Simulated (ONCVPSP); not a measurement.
**PBE ONCV dataset for N, scalar-relativistic all-electron reference.**

- Element: nitrogen (N)
- Generator: ONCVPSP 4.0.1
- Type: optimised norm-conserving Vanderbilt (ONCV)
- Functional: PBE
- Relativity: scalar-relativistic
- Frozen core: [He]
- Valence charge: 5
- Reference configuration: 2s2 2p1.5 (charge +1.5)
- Partial waves: 2s: rc 0.75 bohr, ncon 4, nbas 8, qcut 9.1 1/bohr, 2 projectors, debl 3.2 Ha; 2p: rc 2.30 bohr, ncon 5, nbas 9, qcut 5.1 1/bohr, 2 projectors, debl 1.5 Ha; d scattering state at 0.25 Ha: rc 2.20 bohr, ncon 4, nbas 9, qcut 4.2 1/bohr, 3 projectors, debl 0.9 Ha
- Local potential: polynomial inside 0.70 bohr (lpopt 4, dvloc0 6 Ha)
- Core correction: polynomial model core, fcfact 0.55

All-electron outer shells of the reference configuration (PBE, scalar-relativistic, ld1.x):

| shell | level (eV) | outermost node (bohr) | outermost maximum (bohr) |
| --- | --- | --- | --- |
| 1s | -412.15 | – | 0.15 |
| 2s | -40.50 | 0.32 | 0.97 |
| 2p | -28.73 | – | 0.89 |

Task: Does the generator finish with these settings?

Result: Yes, a potential is produced and its reference levels are reproduced.

Task: Estimate the cutoffs (Ha) at which the residual kinetic energy of the hardest occupied pseudo-wave falls to 1 and 0.1 mHa per electron.

Result: 31 Ha and 183 Ha.

Task: What does a ghost test show?

Result: No bound ghost flagged; GHOST(+) flags only above 600 eV.

Task: Which valence shell sets the plane-wave cutoff?

Result: 2s: 31 Ha for 1 mHa per electron, against 12 Ha for 2p.

Task: Tests: 2s2 2p3; 2s2 2p2; 2s2 2p1; 2s2 2p0. Which has the largest error in its energy relative to the reference configuration, and how large is it?

Result: 2s2 2p0, with +1480 meV (all-electron minus pseudo) on +63.61 eV.

Run time: the ONCVPSP run behind this took 2.7 s on one thread (processor not recorded).
